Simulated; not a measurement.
Ideal-gas functions of CH₃FGaNO, SMILES `[F][Ga]1[NH]C[O]1` at 298.15 K and 1 bar, from a frequency run at PBE0-D4/def2-TZVP.

Molar mass 133.76 g/mol, point group C1 (symmetry number 1), electronic degeneracy 1, moments of inertia 44.973, 187.679, 228.764 u Å². Harmonic wavenumbers (cm⁻¹, unscaled): 140, 155, 281, 330, 486, 621, 728, 875, 993, 1019, 1097, 1181, 1233, 1357, 1535, 3003, 3042, 3632.

Use S(trans) = R[1.5 ln M + 2.5 ln T − 1.1517]; rotational temperatures θ = 24.2544 K / I; S(rot) = R[ln(√π/σ · √(T³/θAθBθC)) + 1.5]; for each mode x = 1.438777 ν̃/T, S = R[x/(eˣ − 1) − ln(1 − e⁻ˣ)] and H = RT x/(eˣ − 1); 1 cm⁻¹ = 0.0119627 kJ/mol; R = 8.31446 J/(mol·K).

Problem. By hand: the entropy, in J/(mol·K).

Solution. Translation 169.9. Rotation: θ = 0.5393, 0.1292, 0.106 K, giving 108.7. Vibration, mode by mode: 11.73, 10.92, 6.39, 5.27, 2.90, 1.74, 1.15, 0.65, 0.40, 0.36, 0.26, 0.19, 0.15, 0.09, 0.04, 0.00, 0.00, 0.00, in all 42.2. Electronic 0.0. Sum 320.8 J/(mol·K).

Problem. By hand: H − E and G − E in kJ/mol, counted from the electronic energy.

Solution. Zero-point energy ½ × 21708 × 0.0119627 = 129.8; thermal vibration 7.4; translation, rotation and pV give 4 RT = 9.9. H − E = 147.1 kJ/mol, and G − E = 147.1 − 298.15 × 320.8/1000 = 51.5 kJ/mol.

Vibration gives 13 % of the entropy, 11.7 J/(mol·K) of it from the mode under 150 cm⁻¹: soft modes count most, and the harmonic formula is weakest for them. The sum counts one conformer and one mirror image; others add a mixing term.

Wall times of runs on this molecule (8 atoms): PBE0-D4/def2-TZVP relaxation, 29 s; PBE0-D4/def2-TZVP vibrational analysis, 88 s. They ran on 4 threads of AMD EPYC 7B13. The hosts were shared, and the program was a development build.
